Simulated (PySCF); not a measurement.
Zn(OH)2 (H2O2Zn), SMILES [OH][Zn][OH]. Atoms are numbered in the order given.

```xyz
5

Zn     0.0000     0.0000     0.0144
O      0.0000     1.7670    -0.1179
H      0.0000     2.2305     0.7272
O      0.0000    -1.7670    -0.1179
H      0.0000    -2.2305     0.7272
```

The structure is a stationary point at TPSSh-D3(BJ)/def2-TZVP. The geometry has at least one imaginary mode, so it is a saddle point at that level. The isomer is the one that the SMILES or the coordinates give; other isomers of the formula were not compared. The values are those of a single conformer.

Level of theory: HF/def2-TZVPD in PySCF.

Mulliken values depend strongly on the basis, most of all with diffuse functions as here. Atomic charges (e):

```csv
atom,Mulliken,IAO,meta-Löwdin
Zn1,0.94,1.55,1.50
O2,-0.78,-1.12,-1.08
H3,0.31,0.35,0.32
O4,-0.78,-1.12,-1.08
H5,0.31,0.35,0.32
```
